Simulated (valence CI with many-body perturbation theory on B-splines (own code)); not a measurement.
## Ra XXV: one-electron terms

Method: valence CI with perturbative core correlation (CI+MBPT): four valence electrons over a frozen Dirac-Fock core [Kr] 4d10 4f14, radial functions for each j: 11 s, 11 p, 9 d, 7 f, 5 g, 2 h, 1 i, with the one-electron correlation potential Σ1, the two-electron term Σ2, the three-electron term Σ3, Breit, model QED; selected CI, second order for the rest (own B-spline code, finite nucleus).

No measured levels were compared; by estimate levels hold to about 250 cm⁻¹ or 0.2 % of their energy and the worst to 1 %, as in measured heavy ions of charge 2 to 7. The list stops below the first excitations out of the core.

These are the spectroscopic orbitals of the CI (the correlating ones are not listed), shaped by the core and the other valence electrons. h is the expectation value of the core's Dirac-Fock operator, without the valence repulsion; Σ1 is computed up to l = 3 at one energy for each symmetry, that of its lowest orbital but kept below the first core excitation, so for empty shells it is not the orbital's own correlation shift; Breit and QED include the response of the core.

```
Orbital  h (hartree)  Σ1 (cm⁻¹)  Breit (cm⁻¹)  QED (cm⁻¹)  ⟨r⟩ (bohr)
  5s1/2       -32.13     -24289          5950        4994      0.6845
  6s1/2      -19.128      -7768          2562        2145       1.156
  7s1/2      -12.752      -3613          1320        1122       1.748
  8s1/2      -9.1206      -2026           784         667       2.456
  5p1/2      -29.919     -23653          9036         449      0.7044
  6p1/2      -18.049      -7608          3888         191       1.198
  7p1/2       -12.15      -3643          2055         103       1.806
  8p1/2      -8.7504      -2073          1238        62.0       2.533
  5p3/2      -27.939     -18611          4578         728      0.7580
  6p3/2      -17.136      -6410          2044         324       1.265
  7p3/2      -11.645      -3158          1253         177       1.887
  8p3/2      -8.4414      -1827           763         108       2.628
  5d3/2      -24.457     -15080          3117        -202      0.8047
  6d3/2      -15.401      -5658          1463       -93.9       1.349
  7d3/2      -10.655      -2940           829       -53.0       2.005
  5d5/2      -24.086     -14157          1951       -26.3      0.8195
  6d5/2       -15.22      -5397           915       -12.3       1.367
  7d5/2      -10.552      -2818           531        -6.8       2.026
  5f5/2      -19.874     -10237           652        -148      0.9013
  6f5/2      -13.121      -4593           360       -77.4       1.495
  5f7/2      -19.785      -9980           164       -89.9      0.9067
  6f7/2      -13.074      -4485          88.4       -47.5       1.501
  5g7/2      -16.141                     68.1       -11.2      0.9929
  5g9/2      -16.139                    -55.6        -2.3      0.9933
```

Among the shells of the start configuration 5s2 5p2, Σ1 is largest in size for 5s1/2, where it is 0.34 % of h.

Lowest root of each symmetry, sizes in configuration state functions:

| J | Parity | Roots | Reference | Variational | Second order | Change by selected CI (cm⁻¹) | Change by second order (cm⁻¹) |
| --- | --- | --- | --- | --- | --- | --- | --- |
| 0 | even | 2 | 33 | 4884 | 52225 | -5877 | -5 |
| 1 | even | 1 | 67 | 7666 | 120544 | -4878 | -13 |
| 2 | even | 2 | 100 | 12517 | 196785 | -5427 | -17 |
| 1 | odd | 2 | 65 | 14549 | 170485 | -6173 | -13 |
| 2 | odd | 2 | 77 | 16595 | 213774 | -4516 | -19 |

The run behind this took 2.3 min of wall time on one thread of AMD EPYC 7R43 (Zen 3). The host was shared with other jobs, which can slow a run.
